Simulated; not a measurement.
Rf III, configuration [Rn] 5f14 7s1 7d1 (not the ground configuration). Method: Dirac Kohn-Sham, BLYP, spin-unpolarised, spherical densities, finite nucleus; open shells are shared between the two j in proportion to 2j + 1; Fermi nuclear charge, rms radius 5.95 fm (estimated from 0.836 A^(1/3) + 0.57 fm); computed with a radial shooting solver on a logarithmic mesh with Libxc functionals.

X-ray form factor f0, the Fourier transform of the density (f0(0) = 102):

| sin(theta)/lambda (1/angstrom) | f0 (electrons) |
|---|---|
| 0.05 | 100.585 |
| 0.1 | 97.474 |
| 0.15 | 93.674 |
| 0.2 | 89.289 |
| 0.25 | 84.565 |
| 0.3 | 79.811 |
| 0.4 | 70.935 |
| 0.5 | 63.367 |
| 0.6 | 57.134 |
| 0.8 | 47.741 |
| 1 | 41.010 |
| 1.25 | 34.722 |
| 1.5 | 29.716 |
| 2 | 21.916 |

Run time: the calculation behind this took 0.21 s on one thread (processor not recorded).
